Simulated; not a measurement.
The multiplicity was assumed; other spin states weren't computed.

B3LYP has the VWN-RPA correlation part, as in Gaussian. 

**C4H4Cu2O8 with the pieces (SMILES) O=C[O-] (charge 0, multiplicity 3)**

Computed with B3LYP-D3(BJ)/def2-TZVP // r2SCAN-D4/def2-SVP.

```yaml
highest_occupied_spin_orbital: -7.42 eV
dipole_moment: 0.00 D
total_energy: -109887.92 eV
cost: around 3 core-minutes (rough)
```

```xyz
18

Cu     0.0007    -0.0022     1.2344
Cu    -0.0008     0.0021    -1.2344
O      1.9649    -0.0031     1.1297
O      1.9636     0.0005    -1.1313
C      2.5191    -0.0007    -0.0011
H      3.6314     0.0007    -0.0017
O      0.0032     1.9624     1.1335
O      0.0021     1.9662    -1.1275
C      0.0044     2.5191     0.0039
H      0.0081     3.6314     0.0058
O     -1.9637    -0.0008     1.1321
O     -1.9652     0.0034    -1.1290
C     -2.5192     0.0008     0.0019
H     -3.6315    -0.0004     0.0027
O     -0.0019    -1.9664     1.1268
O     -0.0035    -1.9624    -1.1343
C     -0.0042    -2.5192    -0.0047
H     -0.0075    -3.6315    -0.0067
```
Charge 0, spin multiplicity 3.
